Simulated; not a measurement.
An input meant for TaS2 (charge 0, doublet).

```yaml
crystal:
  periodic: [false, false, false]
  atoms:
    - {symbol: Ta, position_ang: [-0.421460, 0.733145, -0.039981]}
    - {symbol: S, position_ang: [-1.295928, -1.237015, -0.058990]}
    - {symbol: S, position_ang: [1.717398, 0.503870, 0.098971]}
basis:
  gaussian: {orbitals: def2-TZVP}
magnetization: {spin_polarized: true, initial_magnetization: 2}
hamiltonian: {xc: {name: PBE0}, dispersion: d3bjatm}
output: {forces: true}
```

```sh
$ dft run in.yaml --threads 4 --pin off --events-out ev --progress --plain --max-ram 3916MiB
```

Problem. Predict how the program answers.

Solution. The program refused the input. The number of unpaired electrons doesn't fit the electron count.
```
Error: a molecule whose nuclei and cores have a total charge of 45 cannot have a net charge of 0 together with 2 unpaired electrons
```

Timing: the run behind this (3 atoms in its input) lasted 0.05 s of wall time on 4 threads of Arm Neoverse V2. The host was shared, so the time is rough. The program was a development build.
